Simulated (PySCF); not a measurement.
Screening by computed properties: pick the candidate that meets the target.

All species are isolated and taken at one optimised geometry, non-relativistic unless stated; the electronic structure was computed with PySCF and density fitting.

The conformers computed, where there is a choice (atom-mapped SMILES and torsion angles):
- `[CH2:1]=[N:2][Si@@H:3]([F:4])[CH2:5][SiH2:6][NH2:7]`: C1–N2–Si3–F4 135°, N2–Si3–C5–Si6 -159°, Si3–C5–Si6–N7 54°, H–N7–Si6–C5 74°, H–N7–Si6–C5 -59°
- `[CH3:1][c:2]1[cH:3][o:4][c:5]([SiH2:6][PH2:7])[cH:8]1`: O4–C5–Si6–P7 173°, H–P7–Si6–C5 -82°, H–P7–Si6–C5 -175°
- `[CH:1]#[C:2][Si@@H:3]([PH2:4])[O:5]/[CH:6]=[CH:7]/[CH3:8]`: C2–Si3–O5–C6 58°, Si3–O5–C6–C7 -4°, H–P4–Si3–C2 -66°, H–P4–Si3–C2 26°
- `[CH2:1]=[N:2][NH:3][Si@@H:4]([F:5])[SiH2:6][CH3:7]`: C1–N2–N3–Si4 -172°, N2–N3–Si4–F5 -157°, N3–Si4–Si6–C7 63°
- `[CH2:1]=[N:2][CH2:3][SiH2:4][NH:5][SiH2:6][F:7]`: C1–N2–C3–Si4 105°, N2–C3–Si4–N5 -66°, C3–Si4–N5–Si6 -66°, Si4–N5–Si6–F7 54°

The conformers of `N[Si@@H]1C[C@@H](F)[SiH2]N1` and `N[Si@@]1(F)CCN[SiH2]1` aren't listed.

Task: Wanted: HOMO energy above -6.7 eV (PBE0/def2-SVPD) and electronic spatial extent ⟨r²⟩ about the centre of nuclear charge above 1600 bohr² (PBE0/def2-SVPD), at GFN2-xTB geometries. Which candidate meets both?
A. `c1(occ(C)c1)[SiH2]P`
B. `C=N[Si@@H](F)C[SiH2]N`
C. `C#C[Si@@H](P)O/C=C/C`
D. `C=NN[Si@@H](F)[SiH2]C`

Result: A. Computed values:
```
              species  HOMO energy  electronic spatial extent ⟨r²⟩ about the centre of nuclear charge
C=N[Si@@H](F)C[SiH2]N     -7.25 eV                                                         1473 bohr²
C=NN[Si@@H](F)[SiH2]C     -6.86 eV                                                         1377 bohr²
 C#C[Si@@H](P)O/C=C/C     -6.73 eV                                                         1860 bohr²
  c1(occ(C)c1)[SiH2]P     -6.61 eV                                                         1822 bohr²
```

Task: Wanted: lowest triplet excitation (Tamm–Dancoff) below 4.2 eV (TDA PBE0/def2-SVPD) and lowest singlet excitation above 5.2 eV (TDDFT PBE0/def2-SVPD), at GFN2-xTB geometries. Which candidate meets both?
A. `C=N[Si@@H](F)C[SiH2]N`
B. `N[Si@@H]1C[C@@H](F)[SiH2]N1`
C. `C=NC[SiH2]N[SiH2]F`
D. `C#C[Si@@H](P)O/C=C/C`
E. `Cc1coc([SiH2]P)c1`
F. `N[Si@@]1(F)CCN[SiH2]1`

Result: E. Computed values:
```
                    species  lowest triplet excitation (Tamm–Dancoff)  lowest singlet excitation
      C=N[Si@@H](F)C[SiH2]N                                   3.35 eV                    3.99 eV
          Cc1coc([SiH2]P)c1                                   3.79 eV                    5.65 eV
         C=NC[SiH2]N[SiH2]F                                   4.06 eV                    4.90 eV
       C#C[Si@@H](P)O/C=C/C                                   4.30 eV                    5.15 eV
      N[Si@@]1(F)CCN[SiH2]1                                   4.95 eV                    5.33 eV
N[Si@@H]1C[C@@H](F)[SiH2]N1                                   5.88 eV                    6.17 eV
```

Time and hardware: 7 timed runs behind this (TDDFT PBE0/def2-SVPD; inputs of 16 to 17 atoms) needed 77 to 97 s of wall time each (median 87 s), on one thread of Arm Neoverse N1. The hosts were shared with other jobs, which can slow a run.
